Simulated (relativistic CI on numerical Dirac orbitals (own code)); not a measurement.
## Line list: Electric-dipole lines, Sg47+

These numbers are calculated, not measured: Dirac-Coulomb-Breit CI, orbitals from a KLI potential per configuration, QED by a radiative potential, unscaled Slater integrals (own radial code, finite nucleus).

CI space (outside the closed core [Ar] 3d10): 4s²4p⁶4d¹⁰4f¹³, 4s²4p⁶4d⁹4f¹⁴, 4s²4p⁶4d¹⁰4f¹²5s, 4s²4p⁶4d¹⁰4f¹¹5s², 4s²4p⁶4d¹⁰4f¹²5p, 4s²4p⁵4d¹⁰4f¹⁴, 4s²4p⁶4d¹⁰4f¹¹5s5p, 4s²4p⁶4d¹⁰4f¹²5d, 4s²4p⁶4d⁹4f¹³5s, 4s²4p⁶4d¹⁰4f¹¹5p², 4s²4p⁶4d¹⁰4f¹¹5s5d, 4s²4p⁶4d⁹4f¹²5s², 4s4p⁶4d¹⁰4f¹⁴, 4s²4p⁶4d⁸4f¹⁴5s, 4s²4p⁶4d¹⁰4f¹²5f, 4s²4p⁶4d¹⁰4f¹¹5p5d, 4s²4p⁶4d⁹4f¹³5p, 4s²4p⁶4d⁹4f¹²5s5p, 4s²4p⁶4d⁸4f¹⁴5p, 4s²4p⁶4d¹⁰4f¹²6s, 4s²4p⁶4d¹⁰4f¹²5g, 4s²4p⁶4d⁹4f¹²5p², 4s²4p⁶4d¹⁰4f¹¹5d², 4s²4p⁶4d⁸4f¹³5s², 4s²4p⁶4d¹⁰4f¹²6p, 4s²4p⁶4d⁹4f¹³5d, 4s²4p⁵4d¹⁰4f¹²5s², 4s²4p⁶4d⁸4f¹⁴5d, 4s²4p⁵4d¹⁰4f¹³5s, 4s²4p⁵4d⁹4f¹⁴5s, 4s²4p⁶4d¹⁰4f¹²6d, 4s²4p⁶4d¹⁰4f¹²7s, 4s²4p⁶4d⁹4f¹³6s, 4p⁶4d¹⁰4f¹⁴5s. Levels of other configurations are missing.

```tsv
λ vac (Å)	Lower	Upper	A (s⁻¹)	log gf	S velocity/length
25.696	4s²4p⁶4d¹⁰4f¹²5s ²H11/2 [4]	4s²4p⁶4d⁹4f¹³5s ²G°9/2 [192]	6.69e+12	0.82	0.90
25.720	4s²4p⁶4d¹⁰4f¹²5s ⁴H13/2 [3]	4s²4p⁶4d⁹4f¹³5s ⁴G°11/2 [180]	6.48e+12	0.89	0.90
25.776	4s²4p⁶4d¹⁰4f¹²5s ²F7/2 [6]	4s²4p⁶4d⁹4f¹³5s ²D°5/2 [193]	4.66e+12	0.44	0.92
25.786	4s²4p⁶4d¹⁰4f¹²5s ⁴F9/2 [5]	4s²4p⁶4d⁹4f¹³5s ⁴D°7/2 [186]	4.30e+12	0.54	0.92
26.189	4s²4p⁶4d¹⁰4f¹³ ²F°7/2 [1]	4s²4p⁶4d⁹4f¹⁴ ²D5/2 [33]	3.68e+12	0.36	0.74
26.804	4s²4p⁶4d¹⁰4f¹²5s ⁴F9/2 [5]	4s²4p⁶4d⁹4f¹³5s ⁴F°9/2 [151]	2.67e+12	0.46	0.98
35.270	4s²4p⁶4d¹⁰4f¹²5p ²I°13/2 [28]	4s²4p⁶4d¹⁰4f¹²5d ²K15/2 [136]	3.30e+12	0.99	1.05
40.782	4s²4p⁶4d¹⁰4f¹²5s ⁴H13/2 [3]	4s²4p⁶4d¹⁰4f¹²5p ⁴H°13/2 [58]	1.25e+12	0.64	0.96
40.838	4s²4p⁶4d¹⁰4f¹²5s ⁴F9/2 [5]	4s²4p⁶4d¹⁰4f¹²5p ⁴G°11/2 [60]	1.11e+12	0.52	1.03
40.892	4s²4p⁶4d¹⁰4f¹²5s ²D5/2 [7]	4s²4p⁶4d¹⁰4f¹²5p ²F°7/2 [63]	1.81e+12	0.56	1.00
41.055	4s²4p⁶4d¹⁰4f¹²5s ²H11/2 [4]	4s²4p⁶4d¹⁰4f¹²5p ⁴H°13/2 [58]	7.60e+11	0.43	1.03
41.141	4s²4p⁶4d¹⁰4f¹²5s ⁴F9/2 [5]	4s²4p⁶4d¹⁰4f¹²5p ²G°9/2 [56]	1.04e+12	0.42	0.96
41.192	4s²4p⁶4d¹⁰4f¹²5s ²G9/2 [13]	4s²4p⁶4d¹⁰4f¹²5p ²I°11/2 [72]	1.49e+12	0.66	1.03
41.193	4s²4p⁶4d¹⁰4f¹²5s ²F7/2 [6]	4s²4p⁶4d¹⁰4f¹²5p ²D°5/2 [59]	1.78e+12	0.43	0.93
41.314	4s²4p⁶4d¹⁰4f¹²5s ⁴H13/2 [3]	4s²4p⁶4d¹⁰4f¹²5p ⁴I°15/2 [53]	1.99e+12	0.91	1.05
41.324	4s²4p⁶4d¹⁰4f¹²5s ⁴H11/2 [10]	4s²4p⁶4d¹⁰4f¹²5p ⁴I°13/2 [67]	1.98e+12	0.85	1.05
41.395	4s²4p⁶4d¹⁰4f¹²5s ²H11/2 [4]	4s²4p⁶4d¹⁰4f¹²5p ⁴G°11/2 [55]	7.70e+11	0.38	0.97
41.426	4s²4p⁶4d¹⁰4f¹²5s ⁴F9/2 [5]	4s²4p⁶4d¹⁰4f¹²5p ⁴G°11/2 [55]	8.97e+11	0.44	1.03
41.429	4s²4p⁶4d¹⁰4f¹²5s ²H11/2 [4]	4s²4p⁶4d¹⁰4f¹²5p ²G°9/2 [54]	1.67e+12	0.63	0.91
41.493	4s²4p⁶4d¹⁰4f¹²5s ²I13/2 [18]	4s²4p⁶4d¹⁰4f¹²5p ²K°15/2 [80]	1.97e+12	0.91	1.06
```

Terms are leading LS components. Brackets give the number of a level in order of energy, since labels repeat. The list gives strong lines, with weight on those to low levels, among the lowest 400 of 9997 levels, so that lines to higher ones, which can be the strongest, are missing. Levels whose partners in the same complex of configurations lie outside the list can be far off, and so can their lines. Rates are taken at the computed energies, electric ones in the length gauge. A velocity-to-length ratio far from 1 marks an uncertain rate.

At this charge energies of transitions that change n are usually good to better than 1 %, and those within a shell (Δn = 0) to a few per cent.

(1) From the table, what is the radiative lifetime of 4s²4p⁶4d¹⁰4f¹²5p ⁴H°13/2?

## Answers

(1) The listed rates from this level add up to about 2.01e+12 s⁻¹, 100 % of its decay; with all channels τ = 4.96e-13 s.

LS names give the leading component of a level, which can be under half, so a name can repeat, a term be missing and a line seem to break the LS rules.

Time and hardware: the run behind this took 17 s of wall time on one thread (processor not recorded).
